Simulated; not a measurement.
Q: Excited configurations of neutral radon: one electron is placed in a higher orbital outside [Hg] 6p5. The ground configuration is [Rn]. Calculated with a radial shooting solver on a logarithmic mesh with Libxc functionals: Dirac Kohn-Sham, LDA (Slater exchange, Perdew-Wang correlation), spin-unpolarised, spherical densities, finite nucleus; open shells fill j = l - 1/2 first; Fermi nuclear charge, rms radius 5.6915 fm. Excitation = E - E(ground); binding = E(ion) - E, where the ion is the core of charge +1; n* = 1/sqrt(2 binding) in atomic units, and the quantum defect is n - n*.

| outer orbital | excitation (eV) | binding (eV) | n* | quantum defect | eigenvalue (eV) | <r> (bohr) |
|---|---|---|---|---|---|---|
| 5f5/2 | 9.957 | 0.917 | 3.853 | 1.147 | -0.437 | 17.28 |
| 6d3/2 | 8.703 | 2.170 | 2.504 | 3.496 | -0.668 | 6.857 |
| 6f5/2 | 10.236 | 0.637 | 4.622 | 1.378 | -0.369 | 29.07 |
| 7s1/2 | 6.866 | 4.007 | 1.843 | 5.157 | -2.240 | 5.614 |
| 7p1/2 | 8.301 | 2.572 | 2.300 | 4.700 | -1.339 | 7.541 |
| 7f5/2 | 10.410 | 0.463 | 5.421 | 1.579 | -0.290 | 43.41 |

Estimate the row for 7d3/2.

A: excitation (eV) 9.617; binding (eV) 1.256; n* 3.291; quantum defect 3.709; eigenvalue (eV) -0.675; <r> (bohr) 14.63. The Delta-SCF ionisation energy is 10.873 eV (NIST Atomic Spectra Database: 10.749 eV, measured). Self-interaction in the functional shifts the binding energies and quantum defects, so they are the method's values and not measured ones. Spin polarisation and multiplet splitting are left out, so open shells lie too high by an amount that depends on their filling.

Beside tabulated values, note that spin-unpolarised runs miss the spin-polarisation part of the exchange energy of open shells.

Timing: 9 timed runs behind this needed 0.18 to 0.23 s of wall time each (median 0.2 s), on one thread (processor not recorded).
